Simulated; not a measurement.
Consider the redistribution: `[SiH3][CH2][GeH2][Cl]` + `[CH3][SnH2][SiH2]O` → `O[SiH2][SnH2][SiH3]` + `C[CH2][GeH2][Cl]`.

Calculated with an electronic-structure code (gas phase, PBE0-D4/def2-TZVP geometries, no zero-point term in ΔE). CBS: MP2 limit from def2 TZ/QZ plus the TZ coupled-cluster correction, frozen cores. DFT in def2-TZVPP. B3LYP here is the variant with VWN-RPA as its local correlation; programs differ in this. Elements past krypton have def2 core potentials. For Ge, Sn outer-core shells are correlated without core-valence functions, which leaves a few kJ/mol of doubt a bond. Scalar relativity is left out up to krypton. Each species was taken in one conformer, which may not be the lowest.

CCSD(T)/CBS gives +2.2 kJ/mol.

**Question.** Another level gave -9.5 kJ/mol. Which?
A. CCSD/def2-TZVPP
B. B3LYP-D4/def2-TZVPP
C. PBE0/def2-TZVPP
D. MP2/def2-TZVPP

**Answer.** C. PBE0 -9.5, B3LYP-D4 -3.4, MP2/def2-TZVPP 7.5, CCSD/def2-TZVPP 2.3 kJ/mol.

Largest T1 diagnostic among the species: 0.013.

In def2-TZVPP, CCSD(T) changes the Hartree–Fock value by +4.5 kJ/mol (the triples alone add +1.1 kJ/mol) and MP2 changes it by +8.8 kJ/mol.

CCSD(T)/CBS has its own doubt, a few kJ/mol and more with outer-core shells, so smaller differences from it don't rank the levels.

Wall-clock times of runs on species here (11 to 12 atoms): PBE0-D4/def2-TZVPP single point (4 runs), 2.9 to 4.2 s each; CCSD(T)/def2-TZVPP single point (4 runs), 2.5 to 4.3 min each. They ran on 4 threads of Arm Neoverse V1 or Intel Xeon Platinum 8488C (where recorded). Some hosts were shared, and the program was a development build.
